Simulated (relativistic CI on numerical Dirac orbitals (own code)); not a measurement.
# Ions with 40 electrons, Hg40+ to Es59+

Computed by Dirac-Coulomb-Breit CI, separate exchange-only KLI orbitals for each configuration, model QED, unscaled Slater integrals (own radial code, finite nucleus).

Configurations in the expansion (outside the closed core [Ar] 3d10): 4s2.4p6.4d4, 4s2.4p5.4d5, 4s2.4p6.4d3.4f, 4s2.4p6.4d3.5s, 4s.4p6.4d5, 4s2.4p6.4d2.5s2, 4s2.4p6.4d.4f.5s2, 4p6.4d6, 4p5.4d7. Double excitations out of closed p, d and f shells are left out; levels of such configurations are missing from the list, as are those of other unlisted configurations, and high levels can miss mixing partners.

Energies above each ion's lowest level, in eV. Levels are followed by their leading LS label, which can pass from one level to another where the coupling changes.

```csv
Ion,4s2.4p6.4d4 3P_0,4s2.4p6.4d4 5D_1,4s2.4p6.4d4 3F_4,4s2.4p6.4d4 5D_2,4s2.4p6.4d4 3F_3,4s2.4p6.4d4 5D_0,4s2.4p6.4d4 5D_2'
Hg40+,0,23.341,29.355,30.094,31.709,50.775,51.368
Tl41+,0,25.184,31.303,32.142,33.759,54.522,55.054
Pb42+,0,27.127,33.349,34.286,35.905,58.469,58.943
Bi43+,0,29.172,35.497,36.529,38.152,62.623,63.041
At45+,0,33.585,40.115,41.329,42.961,71.579,71.891
Rn46+,0,35.96,42.592,43.893,45.531,76.396,76.659
Fr47+,0,38.452,45.186,46.572,48.217,81.448,81.663
Ra48+,?,?,?,?,?,?,?
Ac49+,0,43.804,50.738,52.289,53.951,92.289,92.414
Th50+,0,46.671,53.706,55.337,57.007,98.094,98.175
Pa51+,0,49.671,56.805,58.515,60.194,104.16,104.2
Cm56+,0,66.813,74.437,76.522,78.257,138.82,138.66
Bk57+,0,70.7,78.421,80.577,82.325,146.67,146.48
Cf58+,0,74.75,82.567,84.795,86.556,154.84,154.62
Es59+,0,78.969,86.881,89.18,90.954,163.36,163.1
```

Problem. Fill in the row of Ra48+.

Solution. 4s2.4p6.4d4 3P_0 0, 4s2.4p6.4d4 5D_1 41.065, 4s2.4p6.4d4 3F_4 47.9, 4s2.4p6.4d4 5D_2 49.369, 4s2.4p6.4d4 3F_3 51.022, 4s2.4p6.4d4 5D_0 86.743, 4s2.4p6.4d4 5D_2' 86.912 (eV).

The lowest level keeps the configuration 4s2.4p6.4d4 and J = 0 throughout.

Between Z = 96 and 99 the energy of 4s2.4p6.4d4 5D_1 follows a local power law Z^5.4. For orientation: electrostatic splittings inside a shell grow about linearly with the screened charge, excitations that change n as its square, and fine structure as its fourth power; written in Z itself the exponents are larger, since the screened charge grows faster in proportion.

Time and hardware: 15 timed runs behind this needed 0.39 to 0.48 s of wall time each (median 0.4 s), on one thread of Intel Xeon 6975P-C (Granite Rapids). The hosts were shared with other jobs.
